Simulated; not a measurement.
A further run on MnN octafluoroporphyrin (C20H4F8MnN5).

```yaml
crystal:
  periodic: [false, false, false]
  atoms:
    - {symbol: F, position_ang: [-2.539229, 4.834543, -0.099847]}
    - {symbol: C, position_ang: [-1.509820, 3.993248, -0.069054]}
    - {symbol: C, position_ang: [-0.166083, 4.265210, -0.071316]}
    - {symbol: F, position_ang: [0.455057, 5.440566, -0.104887]}
    - {symbol: C, position_ang: [0.515398, 2.990757, -0.041562]}
    - {symbol: C, position_ang: [1.899567, 2.867639, -0.038652]}
    - {symbol: C, position_ang: [2.551293, 1.640323, -0.042497]}
    - {symbol: N, position_ang: [1.953509, 0.396444, -0.033334]}
    - {symbol: C, position_ang: [2.987967, -0.517055, -0.040721]}
    - {symbol: C, position_ang: [2.864856, -1.901215, -0.035418]}
    - {symbol: C, position_ang: [1.637543, -2.552964, -0.039416]}
    - {symbol: N, position_ang: [0.393667, -1.955168, -0.031946]}
    - {symbol: C, position_ang: [-0.519839, -2.989627, -0.039471]}
    - {symbol: C, position_ang: [-1.904000, -2.866488, -0.034914]}
    - {symbol: C, position_ang: [-2.555718, -1.639159, -0.038826]}
    - {symbol: N, position_ang: [-1.957943, -0.395274, -0.030984]}
    - {symbol: C, position_ang: [-2.992426, 0.518207, -0.037569]}
    - {symbol: C, position_ang: [-2.869291, 1.902362, -0.032700]}
    - {symbol: C, position_ang: [-1.641987, 2.554105, -0.038299]}
    - {symbol: N, position_ang: [-0.398099, 1.956312, -0.032227]}
    - {symbol: C, position_ang: [-4.266892, -0.163239, -0.067306]}
    - {symbol: F, position_ang: [-5.442293, 0.457943, -0.098346]}
    - {symbol: C, position_ang: [-3.994886, -1.506971, -0.068188]}
    - {symbol: F, position_ang: [-4.836170, -2.536344, -0.100214]}
    - {symbol: C, position_ang: [0.161604, -4.264095, -0.069438]}
    - {symbol: F, position_ang: [-0.459586, -5.439469, -0.101320]}
    - {symbol: C, position_ang: [1.505341, -3.992123, -0.069290]}
    - {symbol: F, position_ang: [2.534710, -4.833422, -0.101093]}
    - {symbol: C, position_ang: [4.262408, 0.164375, -0.072240]}
    - {symbol: F, position_ang: [5.437756, -0.456844, -0.104476]}
    - {symbol: C, position_ang: [3.990425, 1.508110, -0.073472]}
    - {symbol: F, position_ang: [4.831691, 2.537447, -0.107183]}
    - {symbol: H, position_ang: [2.506662, 3.782883, -0.047184]}
    - {symbol: H, position_ang: [3.780114, -2.508302, -0.042528]}
    - {symbol: H, position_ang: [-2.511125, -3.781729, -0.042121]}
    - {symbol: H, position_ang: [-3.784556, 2.509454, -0.038925]}
    - {symbol: Mn, position_ang: [-0.001989, 0.000680, 0.357058]}
    - {symbol: N, position_ang: [-0.001136, 0.000981, 1.849707]}
basis:
  gaussian: {orbitals: 6-31G}
hamiltonian: {xc: {name: r2SCANh}}
scf: {lower_state_search: full}
output: {forces: true}
```

```sh
$ dft run in.yaml --threads 2 --pin off --events-out ev --progress --plain --max-ram 20480MiB --backend cuda --devices 0, --max-vram 18GiB
```

It prints (some lines left out):

```
Functional definition: r2SCANh
4202 factors; integrals over basis functions are off by at most 2.3e-4 eV
mean field evaluation 1: about -81242.5418 eV, gradient 1.1e2 eV
mean field evaluation 2: about -81242.9979 eV, gradient 1.1e2 eV
mean field evaluation 4: about -81167.1825 eV, gradient 2.1e2 eV
mean field evaluation 8: about -81260.8016 eV, gradient 5.6e1 eV
mean field evaluation 16: about -81264.6760 eV, gradient 1.8e-5 eV
mean field evaluation 32: about -81189.9214 eV, gradient 1.3e2 eV
mean field evaluation 64: about -81022.0711 eV, gradient 3.6e2 eV
mean field -81264.67597403 eV, -2986.4217588697 hartree, gradient 1.8e-5 eV, S^2 0.000000; 2 other end points of the search recorded, 0 dependent functions left out
reference -81264.67599016 eV, -2986.4217594627 hartree; 128, 128 occupied and 206, 206 virtual orbitals, 4202 factors
Total energy: -81264.67599016 eV, -2986.4217594627 hartree
Atom 0 at    -2.539229     4.834543    -0.099847 Å, force    -1.211802     0.975848    -0.034729 eV/Å
Atom 1 at    -1.509820     3.993248    -0.069054 Å, force     1.838926    -1.211637     0.040046 eV/Å
Atom 2 at    -0.166083     4.265210    -0.071316 Å, force    -1.223272    -1.831297     0.045604 eV/Å
Atom 3 at     0.455057     5.440566    -0.104887 Å, force     0.736939     1.370340    -0.037552 eV/Å
Atom 4 at     0.515398     2.990757    -0.041562 Å, force     0.793794     0.435694    -0.031643 eV/Å
Atom 5 at     1.899567     2.867639    -0.038652 Å, force     0.014604     0.022339    -0.020505 eV/Å
Atom 6 at     2.551293     1.640323    -0.042497 Å, force     0.092498     0.900342    -0.031825 eV/Å
Atom 7 at     1.953509     0.396444    -0.033334 Å, force    -0.348591    -0.070484     0.102816 eV/Å
Atom 8 at     2.987967    -0.517055    -0.040721 Å, force     0.435699    -0.793664    -0.030388 eV/Å
Atom 9 at     2.864856    -1.901215    -0.035418 Å, force     0.022189    -0.014959    -0.021221 eV/Å
Atom 10 at     1.637543    -2.552964    -0.039416 Å, force     0.900559    -0.092607    -0.030456 eV/Å
Atom 11 at     0.393667    -1.955168    -0.031946 Å, force    -0.070647     0.348972     0.102900 eV/Å
Atom 12 at    -0.519839    -2.989627    -0.039471 Å, force    -0.793780    -0.435407    -0.030398 eV/Å
Atom 13 at    -1.904000    -2.866488    -0.034914 Å, force    -0.014799    -0.022251    -0.020939 eV/Å
Atom 14 at    -2.555718    -1.639159    -0.038826 Å, force    -0.092640    -0.900673    -0.030684 eV/Å
Atom 15 at    -1.957943    -0.395274    -0.030984 Å, force     0.348919     0.070634     0.102499 eV/Å
Atom 16 at    -2.992426     0.518207    -0.037569 Å, force    -0.435281     0.793723    -0.029529 eV/Å
Atom 17 at    -2.869291     1.902362    -0.032700 Å, force    -0.022663     0.015141    -0.021447 eV/Å
Atom 18 at    -1.641987     2.554105    -0.038299 Å, force    -0.900427     0.092760    -0.029915 eV/Å
Atom 19 at    -0.398099     1.956312    -0.032227 Å, force     0.070673    -0.348717     0.102711 eV/Å
Atom 20 at    -4.266892    -0.163239    -0.067306 Å, force     1.831382    -1.223442     0.040990 eV/Å
Atom 21 at    -5.442293     0.457943    -0.098346 Å, force    -1.370479     0.736981    -0.034883 eV/Å
Atom 22 at    -3.994886    -1.506971    -0.068188 Å, force     1.211661     1.839278     0.043178 eV/Å
Atom 23 at    -4.836170    -2.536344    -0.100214 Å, force    -0.976069    -1.211985    -0.036140 eV/Å
Atom 24 at     0.161604    -4.264095    -0.069438 Å, force     1.223313     1.831455     0.042768 eV/Å
Atom 25 at    -0.459586    -5.439469    -0.101320 Å, force    -0.736992    -1.370473    -0.035949 eV/Å
Atom 26 at     1.505341    -3.992123    -0.069290 Å, force    -1.839032     1.211748     0.042124 eV/Å
Atom 27 at     2.534710    -4.833422    -0.101093 Å, force     1.211942    -0.976029    -0.035809 eV/Å
Atom 28 at     4.262408     0.164375    -0.072240 Å, force    -1.831404     1.223264     0.042500 eV/Å
Atom 29 at     5.437756    -0.456844    -0.104476 Å, force     1.370518    -0.737012    -0.036139 eV/Å
Atom 30 at     3.990425     1.508110    -0.073472 Å, force    -1.211652    -1.839339     0.045384 eV/Å
Atom 31 at     4.831691     2.537447    -0.107183 Å, force     0.975891     1.211881    -0.037777 eV/Å
Atom 32 at     2.506662     3.782883    -0.047184 Å, force    -0.289941    -0.437019     0.007153 eV/Å
Atom 33 at     3.780114    -2.508302    -0.042528 Å, force    -0.436987     0.289818     0.006402 eV/Å
Atom 34 at    -2.511125    -3.781729    -0.042121 Å, force     0.290044     0.437146     0.006476 eV/Å
Atom 35 at    -3.784556     2.509454    -0.038925 Å, force     0.437086    -0.289830     0.006010 eV/Å
Atom 36 at    -0.001989     0.000680     0.357058 Å, force    -0.000490    -0.000558    -0.822825 eV/Å
Atom 37 at    -0.001136     0.000981     1.849707 Å, force     0.000310     0.000020     0.661193 eV/Å
Dipole moment:    -0.000135    -0.000049    -0.251970 e Å
```

Hardware: 2 threads of AMD EPYC 7R13 on a shared host and a share (18 GiB) of an NVIDIA H100 80GB HBM3. Wall time 12 s, peak host memory 1.9 GiB.

The 6-31G sets use Cartesian d functions. The restricted singlet is unstable towards broken spin symmetry at other levels; at RKS r2SCANh/6-31G this wasn't settled.
